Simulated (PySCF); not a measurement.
Here is a job for PySCF.
```python
from pyscf import gto, scf, dft

mol = gto.Mole()
mol.atom = '''
    C    -0.00592064    0.06255727    0.04919876
    C     0.05276925    0.74146840    1.29776337
    C    -0.04143606   -0.73565075    1.32173897
    C     0.71684363    0.01914460   -1.25871358
    C    -0.78709602    0.06699964   -1.21998696
    H     0.71989492    1.44391333    1.74538562
    H    -0.98300469   -1.19090749    1.60534724
    H     0.81949464   -1.32985821    1.61492175
    H     1.19255360   -0.91053662   -1.53692256
    H     1.25302117    0.90112219   -1.57731201
    H    -1.33584518   -0.82610055   -1.48128458
    H    -1.27707539    0.98525249   -1.51013864
'''
mol.basis = 'def2-svp'
mol.spin = 1
mol.verbose = 4
mol.build()

mf = dft.UKS(mol)
mf.xc = 'blyp'
mf = mf.density_fit(auxbasis='def2-universal-jkfit')
mf.kernel()
```

Q: What does this run give for the <S^2>, HOMO energy, dipole moment, Mulliken (on the basis functions themselves) charges in atom order, number of basis functions, nuclear repulsion energy?

A: 
The <S^2> comes out as 0.753. The HOMO energy comes out as -4.23 eV and the dipole moment comes out as 0.68 D. The Mulliken (on the basis functions themselves) charges in atom order is C1 -0.15, C2 -0.08, C3 0.09, C4 0.06, C5 0.08, H6 -0.01, H7 0.01, H8 0.00, H9 0.00, H10 0.00, H11 0.00, H12 0.00, the number of basis functions comes out as 105 and the nuclear repulsion energy is 162.1801 Eh.

These values belong to the state on which the SCF converged, which isn't shown to be the lowest.
